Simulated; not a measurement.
A further run on Co(PH2)(CO)4 (C4H2CoO4P).

```yaml
crystal:
  periodic: [false, false, false]
  atoms:
    - {symbol: Co, position_ang: [0.081679, -0.140360, -0.369632]}
    - {symbol: P, position_ang: [0.046477, -0.136078, 2.018876]}
    - {symbol: H, position_ang: [0.472487, 1.212533, 2.245601]}
    - {symbol: H, position_ang: [-1.326545, 0.216494, 2.223615]}
    - {symbol: C, position_ang: [0.058602, -0.061880, -2.138513]}
    - {symbol: O, position_ang: [0.042840, -0.008794, -3.283231]}
    - {symbol: C, position_ang: [1.860498, -0.178960, -0.180311]}
    - {symbol: O, position_ang: [2.999933, -0.195998, -0.046508]}
    - {symbol: C, position_ang: [-0.810117, 1.375428, -0.136744]}
    - {symbol: O, position_ang: [-1.389295, 2.361448, -0.013294]}
    - {symbol: C, position_ang: [-0.749911, -1.717938, -0.215463]}
    - {symbol: O, position_ang: [-1.286638, -2.725895, -0.104408]}
basis:
  gaussian: {orbitals: def2-mTZVP}
magnetization: {spin_polarized: true, initial_magnetization: 0}
hamiltonian: {xc: {name: rPW86-PBE}}
accuracy: high
scf: {lower_state_search: off}
```

```sh
$ dft run in.yaml --threads 2 --pin off --events-out ev --progress --plain --max-ram 32768MiB --backend cpu
```

Output, abridged:

```
Functional definition: rPW86-PBE
4614 factors; integrals over basis functions are off by at most 5.9e-8 eV
mean field evaluation 1: about -59331.0469 eV, gradient 7.0e1 eV
mean field evaluation 2: about -58920.6435 eV, gradient 3.0e2 eV
mean field evaluation 4: about -59291.3311 eV, gradient 1.6e2 eV
mean field evaluation 8: about -59345.1682 eV, gradient 2.1e-2 eV
mean field -59345.16818648 eV, -2180.8947052533 hartree, gradient 7.0e-8 eV, S^2 0.000000; 0 other end points of the search recorded, 0 dependent functions left out
reference -59345.16820241 eV, -2180.8947058386 hartree; 50, 50 occupied and 183, 183 virtual orbitals, 4614 factors
Total energy: -59345.16820241 eV, -2180.8947058386 hartree
Checks for a lower state left out: stability, starts, cluster_reference, orbital_swaps, neighbouring_geometries, increment
```

Hardware: 2 threads of AMD EPYC 7R13 on a shared host. Wall time 43 s, peak host memory 1.3 GiB.
